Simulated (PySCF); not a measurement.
Gas-phase reaction: 4 Se(CH3)2 ⇌ 4 H2Se + C4H6 (cyclic) + C4H10 (isobutane)

Method: PySCF energies (xtb for GFN2) plus ideal-gas RRHO corrections (1 bar). † marks an energy on the PBE0/def2-TZVP geometry and frequencies; other levels use their own. CCSD(T) freezes the core. All species are closed-shell singlets. B3LYP is the form with VWN-RPA correlation. Se: all electrons, no relativistic terms. CCSD(T) isn't extrapolated to the basis-set limit. The harmonic model lacks anharmonicity and excited electronic states, which grow with temperature; levels with a mode under 35 cm⁻¹ are left out. Internal rotation in Se(CH3)2, C4H10 (isobutane) is treated as a harmonic vibration of one conformer, which makes the entropy rough.

```csv
level,"ΔE electronic, kJ","ΔH°(298 K), kJ","ΔS°(298 K), J/K","ΔG°(1600 K), kJ"
B3LYP/def2-TZVP†,184,123,232,-227
BLYP/def2-TZVP†,180,120,232,-230
CCSD(T)/def2-SVP†,82,22,232,-328
GFN2-xTB,135,75,222,-256
HF/def2-TZVP†,158,98,232,-252
M06-2X/def2-TZVP†,224,164,232,-186
PBE/def2-SVP,157,99,229,-244
PBE0/def2-TZVP,201,141,232,-209
LDA/def2-TZVP†,194,133,232,-217
ωB97M-V/def2-TZVP†,193,133,232,-217
ωB97X-V/def2-TZVP†,203,143,232,-207
```
ΔH° is lowest at CCSD(T)/def2-SVP† and highest at M06-2X/def2-TZVP†. No reference value is set beside these.
